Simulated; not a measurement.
Species: Mt0.8+. Configuration: [Rn] 5f14 6d7 7s1.2 (fractional occupations, a model configuration).

All-electron calculation, Dirac Kohn-Sham, PBE, spin-unpolarised, spherical densities, finite nucleus; open shells fill j = l - 1/2 first; Fermi nuclear charge, rms radius 6.02 fm (estimated from 0.836 A^(1/3) + 0.57 fm). Program: a radial shooting solver on a logarithmic mesh with Libxc functionals.

Energy parts (Ry):
total: -87900.0971
kinetic: 121785.6860
electron-nucleus: -239971.8592
Hartree: 31615.7959
exchange-correlation: -1329.7198

Orbitals (lengths in bohr, moments of r in powers of bohr; r(max) is where P^2 peaks; r(90%) holds 90 % of the orbital's charge):
1s1/2: occ. 2; eigenvalue (Ry) -13067.17; <r^2> 0.0001552; <r^4> 7.436e-08; r(max) 0.005677; r(90%) 0.0196; small-component weight 1.92e-01
2s1/2: occ. 2; eigenvalue (Ry) -2619.679; <r^2> 0.002214; <r^4> 9.092e-06; r(max) 0.03651; r(90%) 0.0684; small-component weight 4.71e-02
2p1/2: occ. 2; eigenvalue (Ry) -2549.581; <r^2> 0.001442; <r^4> 4.808e-06; r(max) 0.02424; r(90%) 0.0579; small-component weight 4.76e-02
2p3/2: occ. 4; eigenvalue (Ry) -1866.342; <r^2> 0.002591; <r^4> 0.00001328; r(max) 0.03572; r(90%) 0.0751; small-component weight 3.67e-02
3s1/2: occ. 2; eigenvalue (Ry) -696.2593; <r^2> 0.01456; <r^4> 0.0003261; r(max) 0.1047; r(90%) 0.167; small-component weight 1.65e-02
3p1/2: occ. 2; eigenvalue (Ry) -662.1173; <r^2> 0.01276; <r^4> 0.0002646; r(max) 0.09546; r(90%) 0.159; small-component weight 1.66e-02
3p3/2: occ. 4; eigenvalue (Ry) -497.9968; <r^2> 0.01873; <r^4> 0.0005503; r(max) 0.1178; r(90%) 0.190; small-component weight 1.33e-02
3d3/2: occ. 4; eigenvalue (Ry) -444.2868; <r^2> 0.01375; <r^4> 0.0003331; r(max) 0.08923; r(90%) 0.168; small-component weight 1.32e-02
3d5/2: occ. 6; eigenvalue (Ry) -415.2706; <r^2> 0.01528; <r^4> 0.0004025; r(max) 0.09476; r(90%) 0.177; small-component weight 1.25e-02
4s1/2: occ. 2; eigenvalue (Ry) -195.5908; <r^2> 0.06565; <r^4> 0.006167; r(max) 0.2319; r(90%) 0.345; small-component weight 6.37e-03
4p1/2: occ. 2; eigenvalue (Ry) -179.0235; <r^2> 0.06387; <r^4> 0.005975; r(max) 0.2262; r(90%) 0.343; small-component weight 6.29e-03
4p3/2: occ. 4; eigenvalue (Ry) -132.8017; <r^2> 0.08822; <r^4> 0.01125; r(max) 0.2673; r(90%) 0.402; small-component weight 5.04e-03
4d3/2: occ. 4; eigenvalue (Ry) -106.9081; <r^2> 0.08420; <r^4> 0.01078; r(max) 0.2533; r(90%) 0.399; small-component weight 4.81e-03
4d5/2: occ. 6; eigenvalue (Ry) -99.22465; <r^2> 0.09123; <r^4> 0.01260; r(max) 0.2641; r(90%) 0.415; small-component weight 4.55e-03
4f5/2: occ. 6; eigenvalue (Ry) -65.18258; <r^2> 0.07904; <r^4> 0.01059; r(max) 0.2168; r(90%) 0.399; small-component weight 4.20e-03
4f7/2: occ. 8; eigenvalue (Ry) -62.94903; <r^2> 0.08216; <r^4> 0.01139; r(max) 0.2214; r(90%) 0.406; small-component weight 4.09e-03
5s1/2: occ. 2; eigenvalue (Ry) -49.24889; <r^2> 0.2573; <r^4> 0.09201; r(max) 0.4640; r(90%) 0.675; small-component weight 2.36e-03
5p1/2: occ. 2; eigenvalue (Ry) -41.97190; <r^2> 0.2684; <r^4> 0.1016; r(max) 0.4693; r(90%) 0.693; small-component weight 2.26e-03
5p3/2: occ. 4; eigenvalue (Ry) -29.06634; <r^2> 0.3687; <r^4> 0.1919; r(max) 0.5476; r(90%) 0.812; small-component weight 1.75e-03
5d3/2: occ. 4; eigenvalue (Ry) -18.44342; <r^2> 0.4232; <r^4> 0.2638; r(max) 0.5690; r(90%) 0.882; small-component weight 1.51e-03
5d5/2: occ. 6; eigenvalue (Ry) -16.58798; <r^2> 0.4602; <r^4> 0.3125; r(max) 0.5917; r(90%) 0.920; small-component weight 1.41e-03
5f5/2: occ. 6; eigenvalue (Ry) -4.27350; <r^2> 0.6917; <r^4> 0.8347; r(max) 0.6492; r(90%) 1.17; small-component weight 9.67e-04
5f7/2: occ. 8; eigenvalue (Ry) -3.91259; <r^2> 0.7284; <r^4> 0.9331; r(max) 0.6625; r(90%) 1.20; small-component weight 9.26e-04
6s1/2: occ. 2; eigenvalue (Ry) -8.61372; <r^2> 1.122; <r^4> 1.781; r(max) 0.9350; r(90%) 1.42; small-component weight 6.58e-04
6p1/2: occ. 2; eigenvalue (Ry) -6.12696; <r^2> 1.312; <r^4> 2.500; r(max) 0.9886; r(90%) 1.54; small-component weight 5.65e-04
6p3/2: occ. 4; eigenvalue (Ry) -3.67695; <r^2> 1.986; <r^4> 5.847; r(max) 1.190; r(90%) 1.91; small-component weight 3.75e-04
6d3/2: occ. 4; eigenvalue (Ry) -0.99603; <r^2> 3.998; <r^4> 28.31; r(max) 1.484; r(90%) 2.82; small-component weight 1.90e-04
6d5/2: occ. 3; eigenvalue (Ry) -0.82901; <r^2> 4.712; <r^4> 40.19; r(max) 1.582; r(90%) 3.08; small-component weight 1.61e-04
7s1/2: occ. 1.2; eigenvalue (Ry) -1.02748; <r^2> 7.605; <r^4> 88.18; r(max) 2.249; r(90%) 3.78; small-component weight 9.39e-05

The highest occupied level is 6d5/2 at -11.279 eV. The density falls to 0.001 e/bohr^3 at r = 4.27 bohr. Summed over all electrons, <r^2> = 71.95 bohr^2, which gives a Langevin (diamagnetic) susceptibility term of -57 x 10^-6 cm^3/mol.

The calculation behind this took 0.16 s of wall time on one thread (processor not recorded).
